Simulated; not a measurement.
`O[Si](F)(F)F` + `CC[Si](F)(F)F` → `F[Si](F)(F)[Si](F)(F)F` + `CCO`  (formal exchange of groups at the Si–O bond)

Gas-phase electronic energies from the program, PBE0-D4/def2-TZVP geometries. CBS: MP2 limit from def2 TZ/QZ plus the TZ coupled-cluster correction, frozen cores. DFT in def2-TZVPP. One conformer a species, not always the lowest.

`O[Si](F)(F)F`:

Cartesian coordinates in Å:
```
O -0.516 0.331 -1.117
Si 0.059 0.045 0.353
F 1.631 0.059 0.395
F -0.397 -1.352 0.913
F -0.480 1.168 1.300
H -0.298 -0.251 -1.845
```

`CC[Si](F)(F)F`:

Z-matrix (Å, degrees):
```
C
C 1 1.529
H 1 1.092 2 111.4
H 1 1.092 2 111.4 3 -120.2
H 1 1.092 2 110.9 3 119.9
Si 2 1.835 1 113.7 3 60.1
H 2 1.095 1 110.8 3 -61.3
H 2 1.095 1 110.8 3 -178.5
F 6 1.579 2 112.0 1 179.9
F 6 1.580 2 111.7 1 -59.9
F 6 1.580 2 111.7 1 59.7
```

`F[Si](F)(F)[Si](F)(F)F`:

```xyz
8

F     1.644    1.034   -1.164
Si    1.136    0.241    0.097
F     1.409    1.117    1.376
F     1.975   -1.086    0.218
Si   -1.136   -0.241   -0.097
F    -1.411   -1.107   -1.382
F    -1.642   -1.044    1.158
F    -1.976    1.086   -0.207
```

`CCO`:

```xyz
9

C     0.693   -0.106   -0.585
C    -0.559   -0.287    0.245
O    -0.584    0.542    1.389
H     0.701   -0.796   -1.432
H     1.585   -0.288    0.019
H     0.755    0.911   -0.987
H    -0.617   -1.310    0.625
H    -1.452   -0.122   -0.375
H    -0.523    1.456    1.100
```

```tsv
species	LC-ωPBE energy (Eh)
`O[Si](F)(F)F`	-665.00349
`CC[Si](F)(F)F`	-668.35218
`F[Si](F)(F)[Si](F)(F)F`	-1178.25050
`CCO`	-155.01694
```

(1) Work out ΔE.

Largest T1 diagnostic among the species: 0.013.

Results:

(1) ΔE = (-1178.25050) + (-155.01694) − (-665.00349) − (-668.35218) = 0.08823 Eh = +231.6 kJ/mol. CCSD(T)/CBS gives +243.3 kJ/mol.

From BLYP to BHLYP (50 % exact exchange), in def2-TZVPP and without D4, ΔE moves by +30.4 kJ/mol. Leaving LDA and LC-ωPBE aside and taking each functional with its dispersion term where it has one, the values, not all of them listed here, spread over 39.7 kJ/mol, from revPBE-D4 to r2SCAN0-D4. LDA lies +12.8 kJ/mol from PBE without D4.

Wall times of runs on species here (6 to 11 atoms): revPBE-D4/def2-TZVPP single point (4 runs), 1.3 to 3.4 s each on 2 to 4 threads; PBE0-D4/def2-TZVPP single point (4 runs), 1.4 to 6 s each on 2 to 4 threads; PBE0-D4/def2-TZVP relaxation (4 runs), 7.5 to 22 s each on 2 to 4 threads, plus one NVIDIA H100 GPU for one of the runs; PBE0-D4/def2-TZVP vibrational analysis (4 runs), 46 s to 2.1 min each on 2 to 4 threads, plus one NVIDIA H100 GPU for one of the runs. They ran on AMD EPYC 7R13 or Intel Xeon Platinum 8488C (where recorded). Some hosts and some GPUs were shared with other jobs. The program was a development build.
